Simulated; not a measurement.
Lu4+, 67 electrons, occupied as [Kr] 4d10 4f13 5p6 5d2 (not the ground configuration). Calculated with a radial shooting solver on a logarithmic mesh with Libxc functionals: Dirac Kohn-Sham, SOGGA, spin-unpolarised, spherical densities, point nucleus; open shells are shared between the two j in proportion to 2j + 1.

Unscreened Slater integrals over Kohn-Sham orbitals (eV). Large and small components are both included. Empty in this configuration: 5s1/2.

integral,value
"F0(5d5/2,5d5/2)",14.015
"F2(5d5/2,5d5/2)",7.4544
"F4(5d5/2,5d5/2)",4.9868
"F0(5d5/2,5d3/2)",14.152
"F2(5d5/2,5d3/2)",7.5215
"G2(5d5/2,5d3/2)",7.5159
"G4(5d5/2,5d3/2)",5.0275
"F0(5d5/2,4f7/2)",17.738
"F2(5d5/2,4f7/2)",4.5452
"F4(5d5/2,4f7/2)",2.2248
"G1(5d5/2,4f7/2)",1.9247
"G3(5d5/2,4f7/2)",1.6541
"G5(5d5/2,4f7/2)",1.2839
"F0(5d5/2,4f5/2)",17.767
"F2(5d5/2,4f5/2)",4.4858
"F4(5d5/2,4f5/2)",2.1822
"G1(5d5/2,4f5/2)",1.8527
"G3(5d5/2,4f5/2)",1.6055
"G5(5d5/2,4f5/2)",1.2490
"F0(5d5/2,5s1/2)",16.449
"G2(5d5/2,5s1/2)",6.0790
"F0(5d3/2,5d3/2)",14.295
"F2(5d3/2,5d3/2)",7.5972
"F0(5d3/2,4f7/2)",18.056
"F2(5d3/2,4f7/2)",4.7224
"G3(5d3/2,4f7/2)",1.7504
"G5(5d3/2,4f7/2)",1.3543
"F0(5d3/2,4f5/2)",18.087
"F2(5d3/2,4f5/2)",4.6615
"G1(5d3/2,4f5/2)",1.9869
"G3(5d3/2,4f5/2)",1.7025
"F0(5d3/2,5s1/2)",16.701
"G2(5d3/2,5s1/2)",6.4274
"F0(4f7/2,4f7/2)",37.287
"F2(4f7/2,4f7/2)",17.818
"F4(4f7/2,4f7/2)",11.196
"F6(4f7/2,4f7/2)",8.0594
"F0(4f7/2,4f5/2)",37.552
"F2(4f7/2,4f5/2)",17.950
"F4(4f7/2,4f5/2)",11.280
"G2(4f7/2,4f5/2)",17.891
"G4(4f7/2,4f5/2)",11.245
"G6(4f7/2,4f5/2)",8.0956
"F0(4f7/2,5s1/2)",25.478
"G3(4f7/2,5s1/2)",4.3836
"F0(4f5/2,4f5/2)",37.822
"F2(4f5/2,4f5/2)",18.087
"F4(4f5/2,4f5/2)",11.368
"F0(4f5/2,5s1/2)",25.557
"G3(4f5/2,5s1/2)",4.2913
"F0(5s1/2,5s1/2)",21.680

Time and hardware: the run behind this needed 0.25 s of wall time on one thread (processor not recorded).
